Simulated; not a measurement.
Input:

Input:
```yaml
crystal:
  periodic: [false, false, false]
  atoms:
    - {symbol: Li, position_ang: [-0.00000000, -0.00000000, -1.25868851]}
    - {symbol: O, position_ang: [0.00000000, 0.00000000, 0.31385345]}
    - {symbol: H, position_ang: [0.00000000, 0.00000000, 1.26523792]}
basis:
  gaussian:
    orbitals: def2-SVPD
magnetization: {spin_polarized: false}
correlation: {method: ccsd_t, electrons: outside_noble_gas}
output: {forces: true}
```

### Question
Predict the final energy.

### Answer
-83.09501 Eh (CCSD(T)/def2-SVPD). The basis has 43 functions.
